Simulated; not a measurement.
`CB(O)[SiH2][AlH2]` + H₂ → `OB[SiH2][AlH2]` + CH₄  (hydrogenolysis of a B–C bond)

Isolated molecules relaxed with PBE0-D4/def2-TZVP; ΔE leaves out vibrations. CBS: MP2 limit from def2 TZ/QZ plus the TZ coupled-cluster correction, frozen cores. This one scheme is used for every species. DFT in def2-TZVPP. Each species was taken in one conformer, which may not be the lowest.

```json
{"level": "BHLYP-D4", "ΔE (kJ/mol)": "-22.1"}
{"level": "PBE-QIDH", "ΔE (kJ/mol)": "-16.6"}
{"level": "PBE", "ΔE (kJ/mol)": "-15.7"}
{"level": "LC-ωPBE", "ΔE (kJ/mol)": "-19.2"}
{"level": "MP2/def2-SVP", "ΔE (kJ/mol)": "-16.7"}
{"level": "CCSD(T)/def2-SVP", "ΔE (kJ/mol)": "-21.4"}
{"level": "HF/def2-TZVPP", "ΔE (kJ/mol)": "-40.6"}
{"level": "CCSD/CBS(def2)", "ΔE (kJ/mol)": "-19.7"}
```

Q: What does CCSD(T)/CBS give? (An estimate is asked.)

A: the program gave: -15.2 kJ/mol. The listed levels differ from it by -6.9, -1.4, -0.5, -4.0, -1.5, -6.2, -25.4, -4.5 kJ/mol.

Largest T1 diagnostic among the species: 0.015.

The D4 term adds +9.4 kJ/mol with B3LYP and +5.3 kJ/mol with PBE0; it sums over pairs of atoms, weighted by their polarisabilities, and B3LYP, whose exchange is more repulsive, gets the larger term. Leaving LDA and LC-ωPBE aside and taking each functional with its dispersion term where it has one, the values, not all of them listed here, spread over 16.0 kJ/mol, from B2PLYP to revPBE-D4. LDA lies +10.7 kJ/mol from PBE without D4. From BLYP to BHLYP (50 % exact exchange), in def2-TZVPP and without D4, ΔE moves by −3.3 kJ/mol.

CCSD(T)/CBS has its own doubt, a few kJ/mol and more with outer-core shells, so smaller differences from it don't rank the levels.

B3LYP here is the variant with VWN-RPA as its local correlation; programs differ in this.

Wall times of runs on species here (2 to 13 atoms): revPBE-D4/def2-TZVPP single point (4 runs), 0.1 to 2.5 s each; CCSD(T)/def2-SVP single point (4 runs), 0.1 to 6 s each; PBE-D4/def2-TZVPP single point (4 runs), 0.1 to 3.1 s each; LC-wPBE/def2-TZVPP single point (2 runs), 1.4 to 3.4 s each; PBE0-D4/def2-TZVP relaxation (4 runs), 0.15 to 94 s each; PBE0-D4/def2-TZVP vibrational analysis (4 runs), 0.15 s to 3.4 min each. They ran on 2 to 4 threads of AMD EPYC 9B45 or Arm Neoverse V1 (where recorded). Some hosts were shared with other jobs. The program was a development build.
